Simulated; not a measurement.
Species: Po LXXVI. Configuration: [He] 2s2 2p5 (the NIST ground configuration). All-electron calculation, non-relativistic Kohn-Sham, TPSS, spin-polarised, spherical densities, point nucleus; open shells are filled with parallel spins first (spin-orbit coupling, left out, can overturn this in heavy ions); meta-GGA in the generalised Kohn-Sham scheme; relativity is left out, which matters for an element this heavy. Program: a radial shooting solver on a logarithmic mesh with Libxc functionals.

Radial electron density D(r) = 4 pi r^2 rho(r):

| r (bohr) | D(r) (e/bohr) | spin D(r) |
|---|---|---|
| 0.001759 | 12.05 | 0.00158 |
| 0.002183 | 17.28 | 0.00330 |
| 0.002709 | 24.36 | 0.00706 |
| 0.003362 | 33.63 | 0.0153 |
| 0.004173 | 45.22 | 0.0330 |
| 0.005179 | 58.86 | 0.0711 |
| 0.006479 | 74.16 | 0.155 |
| 0.008042 | 88.15 | 0.322 |
| 0.009981 | 98.78 | 0.650 |
| 0.01239 | 103.4 | 1.26 |
| 0.01537 | 100.5 | 2.34 |
| 0.01908 | 92.00 | 4.09 |
| 0.02368 | 83.14 | 6.65 |
| 0.02939 | 80.99 | 9.90 |
| 0.03648 | 88.93 | 13.2 |
| 0.04527 | 101.5 | 15.4 |
| 0.05618 | 105.5 | 15.1 |
| 0.06973 | 90.44 | 12.1 |
| 0.08654 | 59.64 | 7.45 |
| 0.1074 | 28.30 | 3.35 |
| 0.1333 | 8.960 | 1.02 |
| 0.1654 | 1.728 | 0.189 |
| 0.2053 | 0.1806 | 0.0192 |
| 0.2548 | 0.008841 | 0.000924 |
| 0.3163 | 0.0001696 | 0.0000175 |

D(r) has 2 maxima, at r = 0.0127, 0.0536 bohr, and minima at 0.0278 bohr, inside which lie 2.17 electrons.

The calculation behind this took 0.05 s of wall time on one thread (processor not recorded).
